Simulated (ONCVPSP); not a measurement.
## Pseudopotential generation for Nd: ONCV, PBE, scalar-relativistic.

The input file (ONCVPSP 4.0.1):

```
# ATOM AND REFERENCE CONFIGURATION
# atsym  z   nc   nv     iexc    psfile
  Nd 60.00    9    3        4      upf
#
#   n    l    f
    1    0    2.00
    2    0    2.00
    2    1    6.00
    3    0    2.00
    3    1    6.00
    3    2   10.00
    4    0    2.00
    4    1    6.00
    4    2   10.00
    4    3    3.00
    5    0    2.00
    5    1    6.00
#
# PSEUDOPOTENTIAL AND OPTIMIZATION
# lmax
    3
#
#   l,   rc,      ep,       ncon, nbas, qcut
    0    1.60    0.00    5    9    3.20
    1    1.75    0.00    4    7    4.40
    2    1.65    0.29    4    7    5.80
    3    1.50    0.00    4    8   11.40
#
# LOCAL POTENTIAL
# lloc, lpopt,  rc(5),   dvloc0
    4    5    1.10    0.00
#
# VANDERBILT-KLEINMAN-BYLANDER PROJECTORs
# l, nproj, debl
    0    3    1.70
    1    2    3.30
    2    2    1.30
    3    2    0.50
#
# MODEL CORE CHARGE
# icmod, fcfact, rcfact
    2    0.50    1.00
#
# LOG DERIVATIVE ANALYSIS
# epsh1, epsh2, depsh
   -4.00    5.00    0.02
#
# OUTPUT GRID
# rlmax, drl
    6.00    0.01
#
# TEST CONFIGURATIONS
# ncnf
    4
# nvcnf
#   n    l    f
    4
    4    3    4.00
    5    0    2.00
    5    1    6.00
    6    0    2.00
#
    4
    4    3    4.00
    5    0    2.00
    5    1    6.00
    6    0    1.00
#
    3
    4    3    4.00
    5    0    2.00
    5    1    6.00
#
    5
    4    3    4.00
    5    0    2.00
    5    1    6.00
    5    2    1.00
    6    0    1.00
#
```

Command:

```bash
oncvpsp.x < Nd.dat > Nd.out
```

Resulting log (shortened: citation, most of the input echo, consistency checks and plot data are left out):

```
[... start of the log left out ...]
   4   1  6.0000   -8.52032069
   4   2 10.0000   -4.50410251
   4   3  4.0000   -0.28104706   -0.28534719   -4.30D-03
   5   0  2.0000   -1.70631656   -1.70270752    3.61D-03
   5   1  6.0000   -1.03057301   -1.02957841    9.95D-04
   6   0  1.0000   -0.30128733   -0.30084774    4.40D-04

    Total energies and differences
      AE_ref= -9.62254977D+03  AE_tst= -9.62377116D+03  dif= -1.22D+00
      PS_ref= -5.52432338D+01  PS_tst= -5.64660325D+01  dif= -1.22D+00
      PSP excitation error=  1.41D-03

Test configuration 3

   n   l     f        eae           eps        diff
   1   0  2.0000-1595.53513128
   2   0  2.0000 -258.46193054
   2   1  6.0000 -231.08799272
   3   0  2.0000  -56.44119771
   3   1  6.0000  -47.80951793
   3   2 10.0000  -35.84041023
   4   0  2.0000  -11.60115973
   4   1  6.0000   -8.77507814
   4   2 10.0000   -4.75921651
   4   3  4.0000   -0.53560608   -0.54049253   -4.89D-03
   5   0  2.0000   -1.96352089   -1.95977197    3.75D-03
   5   1  6.0000   -1.28557034   -1.28444303    1.13D-03

    Total energies and differences
      AE_ref= -9.62254977D+03  AE_tst= -9.62337475D+03  dif= -8.25D-01
      PS_ref= -5.52432338D+01  PS_tst= -5.60700793D+01  dif= -8.27D-01
      PSP excitation error=  1.87D-03

Test configuration 4

sratom123: lschfb convergence ERROR n,l,iter=   4   3   4
```

The run stopped because the all-electron bound-state solver failed for one shell.

The run took about 5.1 s on one core of a shared server CPU.
